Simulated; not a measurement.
What each rung costs, and what it gives

Saddle point of CH7ClOSi, closed shell (SiH₃Cl ([SiH3][Cl]) + CH₄O ([CH3][OH]) → CH₅ClOSi ([CH3][O][SiH2][Cl]) + H₂; bonds formed: Si1–O7, H2–H6; bonds broken: Si1–H2, H6–O7), PBE0-D4/def2-TZVP structure:

Si1  (-0.515, -0.484, -1.051)
H2  (1.108, -0.304, -1.582)
H3  (-0.285, -1.919, -0.759)
H4  (-1.809, -0.144, -0.387)
Cl5  (-1.108, -0.128, -3.014)
H6  (1.197, 0.189, -0.602)
O7  (0.397, 0.566, 0.129)
C8  (0.283, 0.555, 1.549)
H9  (0.687, 1.487, 1.943)
H10  (-0.776, 0.477, 1.802)
H11  (0.822, -0.296, 1.970)
(Å)

Barriers are electronic and count from the start structure reached by relaxing down the imaginary mode.

Basis: as named in each row; cores frozen in the correlated methods. B3LYP uses VWN-RPA correlation. Extrapolation: Hartree–Fock as exp(−7.88 √X), correlation as X^−2.97.

Times are rough, for one single point on 4 threads of a shared host (Arm Neoverse V1).

The estimate by CCSD(T) at an estimated basis limit (MP2 extrapolated from triple and quadruple zeta, plus CCSD(T) − MP2 in triple zeta) is 1.646 eV.

```tsv
method	basis	time (s)	barrier (eV)	method less estimate
HF	STO-3G	under 1	3.232	1.586
PBE-D4	STO-3G	under 1	1.422	-0.224
SPW92	def2-SVP	under 1	0.985	-0.661
B3LYP-D4	6-31G	under 1	1.892	0.246
PBE-D4	def2-SVP	under 1	1.309	-0.337
PBE0-D4	def2-SVP	1	1.506	-0.141
SPW92	def2-TZVPP	1	1.018	-0.629
PBE-D4	def2-TZVPP	2	1.325	-0.322
BLYP-D4	def2-TZVPP	2	1.482	-0.165
BHLYP-D4	def2-TZVPP	2	1.786	0.139
B3LYP-D4	def2-TZVPP	2	1.593	-0.053
CAM-B3LYP-D4	def2-TZVPP	3	1.618	-0.029
PBE0-D4	def2-TZVPP	3	1.486	-0.161
CCSD(T)	def2-SVP	3	1.810	0.163
r2SCAN-D4	def2-TZVPP	4	1.419	-0.227
wB97M-V	def2-SVP	4	1.588	-0.059
r2SCAN0-D4	def2-TZVPP	4	1.538	-0.109
RPA on PBE	def2-TZVPP	4	1.694	0.048
B2PLYP	def2-TZVPP	5	1.639	-0.008
PBE-QIDH	def2-TZVPP	5	1.590	-0.056
wB97X-V	def2-TZVPP	7	1.641	-0.006
wB97M-V	def2-TZVPP	8	1.606	-0.041
B97M-V	def2-TZVPP	9	1.520	-0.126
MP2	def2-QZVPP	20	1.568	-0.078
CCSD(T)	def2-TZVPP	110	1.674	0.027
```

All methods are single points on the PBE0-D4 structures.

T1 diagnostic: at most 0.012.

Labels in which every atom is bracketed show which atoms are joined, not bond orders.
